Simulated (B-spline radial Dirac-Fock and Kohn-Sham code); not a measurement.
These are calculated numbers from a radial B-spline solver; the model is Dirac-Fock ΔSCF + Breit + QED. Free atoms and ions in their tabulated ground configurations, energies from the vacuum level.

Question: Order these levels by binding energy, lowest first.
A. At³⁺ 4s
B. Bk²⁺ 4p1/2
C. Sr 2s
D. Db⁴⁺ 4p3/2
E. Ce⁶⁺ 3s
F. Mt 4d3/2

Answer: A (1085.5 eV), F (1499.7 eV), E (1534.3 eV), B (1587.1 eV), D (1681.4 eV), C (2230.8 eV).
